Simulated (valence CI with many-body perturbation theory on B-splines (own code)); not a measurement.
## At²⁺: calculated level list

Method: valence CI with perturbative core correlation (CI+MBPT): five valence electrons over a frozen Dirac-Fock core [Xe] 4f14 5d10, a basis of 9 s, 9 p, 8 d, 6 f, 3 g, 1 h functions for each j, with the one-electron correlation potential Σ1 (screened to all orders), the two-electron term Σ2, the three-electron term Σ3, Breit, model QED; selected single and double excitations, second order for the rest, scaled by the run's own slope (own B-spline code, finite nucleus).

No measured levels were compared; by estimate levels hold to about 250 cm⁻¹ or 0.2 % of their energy and the worst to 1 %, as in measured heavy ions of charge 2 to 7. Core correlation moves these levels by up to 10000 cm⁻¹, and in measured spectra 5 to 20 % of such shifts remained as error; rates that hang on mixing are uncertain with them. Among the levels kept, up to 1000 cm⁻¹ of a level comes from second order outside the variational space, and about a tenth of that is noise between levels of different J, which matters for small intervals.

Levels 46 to 58 of 58, with energies above the lowest level, (6s^2 6p1/2^2 6p3/2) J=3/2. "Leading %" is the weight of the configuration and term that name the level; weights of strongly mixed levels are sums over their largest components and can fall short. In the jj column 3d3/2^4 stands for four electrons in 3d with j = 3/2. Lifetimes count E1, E2, E3, M1 and M2 decay at the calculated energies, and are blank where another channel may lead or the interval is too uncertain; long ones can be off by a factor of two.

| No. | Configuration | Term | J | E (cm⁻¹) | Leading % | Second component | g | Lifetime | Leading jj |
| --- | --- | --- | --- | --- | --- | --- | --- | --- | --- |
| 46 | 6s2 6p2 7s | 4P | 5/2 | 153338 | 48 | 41 % 6s2 6p2 7s 2D | 1.406 | 718 ps | 6s^2 6p3/2^2 7s (88 %) |
| 47 | 6s2 6p2 7p | 2F° | 7/2 | 153643 | 49 | 44 % 6s2 6p2 7p 4D° | 1.273 | 2.32 ns | 6s^2 6p1/2 6p3/2 7p3/2 (91 %) |
| 48 | 6s2 6p2 7p | 2P° | 3/2 | 154371 | 54 | 20 % 6s2 6p2 7p 2D° | 1.342 | 2.32 ns | 6s^2 6p1/2 6p3/2 7p3/2 (90 %) |
| 49 | 6s2 6p2 7d | 2D | 5/2 | 154842 | 23 | 19 % 6s2 6p2 7d 4D | 1.208 | 395 ps | 6s^2 6p1/2^2 7d5/2 (88 %) |
| 50 | 6s2 6p2 7s | 2P | 3/2 | 155374 | 35 | 35 % 6s2 6p2 7s 2D | 1.149 | 515 ps | 6s^2 6p3/2^2 7s (76 %) |
| 51 | 6s2 6p2 7p | 2D° | 5/2 | 155719 | 54 | 20 % 6s2 6p2 7p 2F° | 1.201 | 2.45 ns | 6s^2 6p1/2 6p3/2 7p3/2 (91 %) |
| 52 | 6s2 6p2 8p | 4D° | 1/2 | 156574 | 31 | 27 % 6s2 6p2 8p 2P° | 0.689 | 7.14 ns | 6s^2 6p1/2^2 8p1/2 (70 %) |
| 53 | 6s2 6p2 6d | 2F | 7/2 | 156777 | 46 | 38 % 6s2 6p2 6d 4D | 1.254 | 4.31 ns | 6s^2 6p3/2^2 6d5/2 (92 %) |
| 54 | 6s2 6p2 6d | 2P | 1/2 | 157774 | 52 | 12 % 6s2 6p2 6d 4P | 1.008 | 202 ps | 6s^2 6p3/2^2 6d3/2 (39 %) |
| 55 | 6s2 6p2 6d | 2G | 9/2 | 158255 | 50 | 44 % 6s2 6p2 6d 4F | 1.217 | 130 μs | 6s^2 6p3/2^2 6d5/2 (90 %) |
| 56 | 6s2 6p2 7p | 2P° | 1/2 | 158988 | 57 | 11 % 6s2 6p2 8p 4D° | 0.744 | 4.25 ns | 6s^2 6p1/2 6p3/2 7p3/2 (68 %) |
| 57 | 6s 6p4 | 2P | 3/2 | 159473 | 35 | 23 % 6s2 6p2 6d 2D | 1.174 | 94.0 ps | 6s 6p1/2 6p3/2^3 (28 %) |
| 58 | 6s2 6p2 6d | 2S | 1/2 | 159539 | 31 | 20 % 6s2 6p2 6d 2P | 1.826 | 522 ps | 6s^2 6p3/2^2 6d5/2 (51 %) |

Run time: the calculation behind this took 15 min of wall time on one thread of Intel Xeon at 2.3 GHz. The host was shared with other jobs, which can slow a run.
